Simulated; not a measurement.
```yaml
crystal:
  periodic: [false, false, false]
  atoms:
    - {symbol: Ge, position_ang: [1.173954, -0.407413, 0.579907]}
    - {symbol: Ge, position_ang: [-1.256771, 0.382976, -0.592648]}
    - {symbol: Te, position_ang: [0.892467, -0.599047, -2.065335]}
    - {symbol: Te, position_ang: [0.323140, 2.124156, 0.809551]}
    - {symbol: Te, position_ang: [1.223954, -0.107413, 0.879907]}
basis:
  gaussian: {orbitals: x2c-TZVPPall}
total_charge: -1
magnetization: {spin_polarized: true, initial_magnetization: 3}
hamiltonian: {xc: {name: BHLYP}, dispersion: d3bj}
scf: {omitted_lower_state_checks: [starts]}
```

```sh
$ dft run in.yaml --threads 4 --pin off --events-out ev --progress --plain --max-ram 4787MiB
```

**Question.** Does this run fit into the memory that it is given?

**Answer.** No. It has 276 basis functions, and the program plans for 6 GiB where 5 GiB are given.

The run behind this (5 atoms in its input) lasted 11 s of wall time on 4 threads of Arm Neoverse V1. The host was shared, so the time is rough. The program was a development build.
